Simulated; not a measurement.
Results of a calculation; reference values are marked as such.
Kinetic energies: the exact non-interacting value of the Kohn-Sham orbitals and orbital-free approximations, in hartree. Species: Re [Xe] 4f14 5d5 6s2; Yb+ [Xe] 4f14 6s1; Mg2+ [Ne]; Am [Rn] 5f7 7s2. Level of theory: non-relativistic Kohn-Sham, exchange-only PBE, spin-polarised, spherical densities, point nucleus (a radial shooting solver on a logarithmic mesh with Libxc functionals). Every spin shell is full or empty, so the densities are truly spherical. Functionals are evaluated on that one density, not self-consistently.

| functional | Re | Yb+ | Mg2+ | Am |
|---|---|---|---|---|
| exact | 15783.7 | 13391.0 | 198.738 | 27694.4 |
| Thomas-Fermi | 15034 | 12736 | 182.98 | 26489 |
| von Weizsacker | 5714.8 | 4966.0 | 132.40 | 9252.3 |
| TF + vW | 20749 | 17702 | 315.38 | 35741 |
| TF + vW/5 | 16177 | 13729 | 209.46 | 28339 |
| LC94 | 15781 | 13384 | 198.91 | 27706 |
| APBEK | 15786 | 13388 | 199.16 | 27711 |
| revAPBEK | 15808 | 13408 | 200.01 | 27746 |
| Perdew 92 | 15670 | 13289 | 197.72 | 27519 |
| Pearson | 15644 | 13265 | 194.78 | 27480 |
| LKT | 18354 | 15627 | 267.19 | 31829 |
| PG1 | 17788 | 15134 | 254.80 | 30912 |
| DePristo-Kress | 15748 | 13357 | 198.70 | 27642 |
| Ernzerhof | 15704 | 13318 | 199.37 | 27570 |

Cost: 4 timed runs behind this took 0.15 to 0.49 s of wall time each, on one thread (processor not recorded).
